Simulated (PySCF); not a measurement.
BH3Se3, SMILES [SeH]B([SeH])[SeH]. Atoms are numbered in the order given.

```xyz
7

B     -0.0360     0.0064     0.0000
Se     1.9172    -0.1202     0.0000
H      2.1616     1.3356     0.0000
Se    -0.8554     1.7737     0.0000
H     -2.2625     1.3283     0.0000
Se    -0.9846    -1.6996     0.0000
H     -2.3439    -1.1288     0.0000
```
Charge 0, spin multiplicity 1.

Geometry optimised at B3LYP-D3(BJ)/def2-SVP. Other conformers were not sampled.

The numbers are results of HF/def2-TZVP in PySCF, not measurements.

Atomic charges (e):

```
atom  Mulliken  meta-Löwdin    IAO
----  --------  -----------  -----
B1           ?        -0.17  -0.22
Se2          ?         0.02   0.04
H3           ?         0.04   0.02
Se4          ?         0.02   0.05
H5           ?         0.03   0.02
Se6          ?         0.02   0.05
H7           ?         0.04   0.02
```

Problem. Fill in the missing entries. (The exact figures need the calculation; the answer reports its results.)

Solution. 
- B1, Mulliken: 0.05
- Se2, Mulliken: -0.13
- H3, Mulliken: 0.11
- Se4, Mulliken: -0.11
- H5, Mulliken: 0.10
- Se6, Mulliken: -0.11
- H7, Mulliken: 0.10

Computed Mayer and Wiberg (Löwdin basis) orders of the bonds:
```csv
bond,Mayer,Wiberg
B1–Se2,1.25,1.82
Se2–H3,0.96,0.97
B1–Se4,1.28,1.84
Se4–H5,0.96,0.97
B1–Se6,1.28,1.84
Se6–H7,0.97,0.97
```
